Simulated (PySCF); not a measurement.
A single-point calculation

[Nd(CN)2]+ (singlet in the valence; each metal's 4f electrons, 3 of them, lie in its core potential, out of spins and levels). PySCF 2.14.0, RKS TPSS, Nd lcecp-1-SVP with ECP49, C def2-SVP, N def2-SVP; non-relativistic Hamiltonian with scalar-relativistic core potentials where named; density fitting; no spin-orbit coupling. Purpose: finer grid at the relaxed geometry.

```python
mol = gto.M(atom='''
Nd    -0.17046     1.24265    -0.00000
C      0.01179    -0.08597     1.89615
N      0.10001    -0.72909     2.88244
C      0.01179    -0.08597    -1.89615
N      0.10001    -0.72909    -2.88244''',
    basis={'Nd': 'lcecp-1-SVP', 'C': 'def2-SVP', 'N': 'def2-SVP'},
    ecp={'Nd': 'lcecp-1-SVP'},
    charge=1, spin=0)
mf = dft.RKS(mol, xc='TPSS')
mf.grids.atom_grid = (75, 302)  # f atoms: unpruned, at least (60, 302)
mf = mf.density_fit()  # fitting sets: Nd AutoAux, C def2-universal-JKFIT, N def2-universal-JKFIT
mf.conv_tol = 1e-09; mf.max_cycle = 55
mf.kernel(dm0)  # dm0: converged density of the relaxed state
mf.nuc_grad_method().kernel()
```

Run from Python with OMP_NUM_THREADS=2; the lines above give its settings. Where DIIS fails, smearing, a level shift and second-order steps follow.
It took 16 s on 2 threads of Arm Neoverse V1 (shared host), with gradient, populations and further properties, from an already converged density.

Q: Where do the frontier levels lie, over both spins?

A: HOMO -12.50 eV, LUMO -9.05 eV. The 4f levels lie in the core potential and are missing.

Q: What does the SCF print?

A: 
```
init E= -219.24087288919
cycle= 1 E= -219.240872575196  delta_E= 3.14e-07  |g|= 0.00122  |ddm|= 0.0011
cycle= 2 E= -219.240866202666  delta_E= 6.37e-06  |g|= 0.00518  |ddm|= 0.00433
cycle= 3 E= -219.240872946974  delta_E= -6.74e-06  |g|= 0.000112  |ddm|= 0.00351
cycle= 4 E= -219.240872950006  delta_E= -3.03e-09  |g|= 1e-05  |ddm|= 7.91e-05
cycle= 5 E= -219.240872950032  delta_E= -2.6e-11  |g|= 2.73e-06  |ddm|= 1.14e-05
Extra cycle  E= -219.240872950026  delta_E= 6.59e-12  |g|= 4.81e-06  |ddm|= 1.06e-05
converged SCF energy = -219.240872950026
```

Q: What are the Mulliken charges and spins?

A: 
```tsv
atom	charge (e)	spin (e)
Nd1	1.542	0.000
C2	-0.298	0.000
N3	0.027	0.000
C4	-0.298	0.000
N5	0.027	0.000
```
The spin of the 4f electrons in the core isn't counted.

Q: What forces act on the atoms (eV/Å)?

A: 
```
Nd   0.01  0.00  0.00
C   -0.01  0.00  0.00
N    0.00  0.00 -0.01
C   -0.01  0.00  0.00
N    0.00  0.00  0.01
```
Forces carry noise of the integration grid, about 0.01 to 0.03 eV/Å.

An lcecp potential fixes the number of 4f electrons, so in runs with it no electron can move into or out of that shell.
